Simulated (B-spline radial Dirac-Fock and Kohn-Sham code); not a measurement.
# No⁸⁰⁺: scattering cross sections and density moments

System: No⁸⁰⁺ in the configuration 1s2 2s2 2p6 3s2 3p6 3d4.

Input of the calculation (task.json; shells as n, l, electrons):

```json
{"items": [{
  "Z": 102,
  "q": 80,
  "cfg": [[1, 0, 2], [2, 0, 2], [2, 1, 6], [3, 0, 2], [3, 1, 6], [3, 2, 4]],
  "A": 259,
  "rrms": 5.8989,
  "do": ["scatter"],
  "s": [0.0, 0.05, 0.1, 0.15, 0.2, 0.25, 0.3, 0.35, 0.4, 0.45, 0.5, 0.6, 0.7, 0.8, 0.9, 1.0, 1.1, 1.2, 1.4, 1.6, 1.8, 2.0, 2.5, 3.0, 3.5, 4.0, 5.0, 6.0],
  "pz": [0, 0.1, 0.2, 0.3, 0.4, 0.5, 0.6, 0.8, 1.0, 1.2, 1.4, 1.6, 1.8, 2.0, 2.5, 3.0, 4.0, 5.0, 7.0, 10.0, 15.0, 20.0, 30.0, 40.0, 60.0, 100.0],
  "hv_scatter": [1000, 5000, 10000, 30000, 50000, 100000, 500000, 1000000]
}]}
```

Run with: `python xray_run.py task.json out`

Calculated with an atomic code on a B-spline grid, using Dirac-Fock orbitals of the configuration average with a finite nucleus.

| Property | Result |
| --- | --- |
| Sum of ⟨r⟩ | 1.832 bohr |
| Sum of ⟨r²⟩ | 0.2230 bohr² |
| Sum of ⟨1/r⟩ | 702.20 per bohr |
| Langevin diamagnetic susceptibility | -0.177 × 10⁻⁶ cm³/mol |
| Lamb shielding (α²/3)Σ⟨1/r⟩ | 12460 ppm |

Coherent scattering is the Thomson cross section weighted by f₀², without anomalous dispersion; incoherent scattering is Klein-Nishina weighted by S. The Lamb formula is the non-relativistic shielding expression. Electron correlation is left out. A dash stands where the photon energy is too low for the impulse approximation behind that column.

```
hν (keV)  coherent (b)  incoherent (b)  incoherent per electron (b)
       1         321.8               –                            –
       5         318.1               –                            –
      10         307.0               –                            –
      30         221.3               –                            –
      50         141.8               –                            –
     100         60.66           5.736                        0.261
     500         4.584           5.664                        0.257
    1000         1.283           4.416                        0.201
```

Incoherent scattering overtakes coherent scattering between 100 and 500 keV.
